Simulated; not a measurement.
Reactions of BrH3InNO, SMILES `[NH2][In]([OH])[Br]`.

Isolated molecules relaxed with PBE0-D4/def2-TZVP; ΔE leaves out vibrations. CCSD(T)/CBS adds triple-zeta CCSD(T) − MP2 to the extrapolated MP2 energy (def2 sets, frozen cores). This one scheme is used for every species, atoms too. DFT in def2-TZVPP. Open shells (•) are unrestricted, without spin–orbit coupling. Spin–orbit coupling would lower the free atoms: clearly for Br. def2 core potentials past Kr. For Br, In outer-core shells are correlated without core-valence functions, so the limit isn't a true one: a few kJ/mol of doubt a bond, and 10 to 20 or more in all where bonds break to atoms. Scalar relativity is left out up to krypton. Each species was taken in one conformer, which may not be the lowest.

| reaction | CCSD(T)/CBS(def2) (kJ/mol) |
| --- | --- |
| `[NH2][In]([OH])[Br]` + HBr → `[NH2][In]([Br])[Br]` + H₂O | ? |
| `[NH2][In]([OH])[Br]` + CH₄ → `[CH3][In]([NH2])[OH]` + HBr | ? |
| `[NH2][In]([OH])[Br]` → Br• + `[NH2][In][OH]`• | 370 |
| `[NH2][In]([OH])[Br]` + H₂ → `[NH2][InH][OH]` + HBr | 117 |
| `[NH2][In]([OH])[Br]` + NH₃ → `[NH2][In]([NH2])[OH]` + HBr | 134 |
| `[NH2][In]([OH])[Br]` + `CNC` → `C[N](C)[In]([NH2])[OH]` + HBr | 136 |
| `[NH2][In]([OH])[Br]` + CH₃OH → `C[O][In]([OH])[Br]` + NH₃ | -8 |
| `[NH2][In]([OH])[Br]` + H₂ → `[NH2][InH][Br]` + H₂O | 4 |
| `[NH2][In]([OH])[Br]` + `[NH2][InH][Br]` → `[NH2][In]([Br])[Br]` + `[NH2][InH][OH]` | ? |
| `[NH2][In]([OH])[Br]` + HBr → `[OH][In]([Br])[Br]` + NH₃ | -118 |

(1) Fill in the missing values. (Estimate.)

Largest T1 diagnostic: 0.021, for `[NH2][In][OH]`•.

## Answers

(1) Computed: `[NH2][In]([OH])[Br]` + HBr → `[NH2][In]([Br])[Br]` + H₂O: -107.8 kJ/mol; `[NH2][In]([OH])[Br]` + CH₄ → `[CH3][In]([NH2])[OH]` + HBr: +154.7 kJ/mol; `[NH2][In]([OH])[Br]` + `[NH2][InH][Br]` → `[NH2][In]([Br])[Br]` + `[NH2][InH][OH]`: +5.8 kJ/mol.

Wall times of runs on species here (2 to 15 atoms): PBE0-D4/def2-TZVPP single point (17 runs), 0.05 to 11 s each on 2 to 4 threads, plus one NVIDIA H100 GPU for one of the runs; PBE0-D4/def2-TZVP vibrational analysis (16 runs), 0.15 s to 7.3 min each on 2 to 4 threads, plus one NVIDIA H100 GPU for 2 of the runs. They ran on various AMD EPYC and Arm Neoverse processors (where recorded). Some hosts and some GPUs were shared, and the program was a development build.
